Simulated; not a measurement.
The gradient vanishes at this geometry of GeH3(CH3).

```xyz
8

Ge    -0.8770     0.0000     0.2885
C      0.9929     0.0000    -0.3257
H      1.6754     0.0000     0.5338
H      1.1911    -0.8920    -0.9336
H      1.1911     0.8920    -0.9336
H     -1.1649     1.2576     1.1463
H     -1.8439     0.0000    -0.9220
H     -1.1649    -1.2576     1.1463
```
Charge 0, spin multiplicity 1.

Question: Is this stationary point a minimum or a saddle point for PBE/def2-TZVP, restricted? Give the evidence from the Hessian.

Answer: Minimum. Vibrational wavenumbers (cm⁻¹): 159, 473, 473, 584, 808, 819, 819, 869, 869, 1222, 1416, 1416, 2075, 2083, 2083, 2990, 3078, 3078.
